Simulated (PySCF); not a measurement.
Predicted microwave data (PBE0-D3(BJ)/def2-SVP geometry optimisation, gas phase in PySCF 2.14.0) for one isomer of C3H10N2Si2:

| Quantity | Value |
| --- | --- |
| Rotational constants | A = 3321, B = 1213, C = 947.2 MHz |
| Dipole components | \|μa\| = 2.79 D, \|μb\| = 0.31 D, \|μc\| = 0.56 D |
| Inertial defect | -35.25 u·Å² |
| κ | -0.78 |

Question: Which structure is it? (One computed conformer of each.)
A. `[CH2:1]=[C:2]([CH3:3])[SiH:4]1[NH:5][SiH2:6][NH:7]1` with C1–C2–Si4–N5 -131°
B. `[H]/[N:1]=[CH:2]\[C@H:3]1[CH2:4][SiH2:5][NH:6][SiH2:7]1` with N1–C2–C3–C4 140°, C2–C3–C4–Si5 162°, C3–C4–Si5–N6 -30°, C4–Si5–N6–Si7 9°, Si5–N6–Si7–C3 10°

Answer: B. It is [H]/N=C\[C@H]1C[SiH2]N[SiH2]1, an asymmetric top, point group C1. The candidates at the same level (rigid rotor, commonest isotopes):

```json
{"SMILES": "[H]/N=C\\[C@H]1C[SiH2]N[SiH2]1", "A (MHz)": "3321", "B (MHz)": "1213", "C (MHz)": "947.2", "μa (D)": "2.79", "μb (D)": "0.31", "μc (D)": "0.56", "Δ (u·Å²)": "-35.25", "point group": "C1", "rotor": "asymmetric top"}
{"SMILES": "C=C(C)[SiH]1N[SiH2]N1", "A (MHz)": "3821", "B (MHz)": "1139", "C (MHz)": "1068", "μa (D)": "0.44", "μb (D)": "0.41", "μc (D)": "0.00", "Δ (u·Å²)": "-102.49", "point group": "–", "rotor": "near-prolate asymmetric top"}
```

`C=C(C)[SiH]1N[SiH2]N1` has A 15 % too high. No structure here is proved a minimum.

Run times: of two timed runs behind this (PBE0-D3(BJ)/def2-SVP geometry optimisation; inputs of 17 atoms), the shorter needed 79 s of wall time and the longer 94 s, on one thread of Arm Neoverse V1 or Arm Neoverse V2. The hosts were shared, so the times are rough.
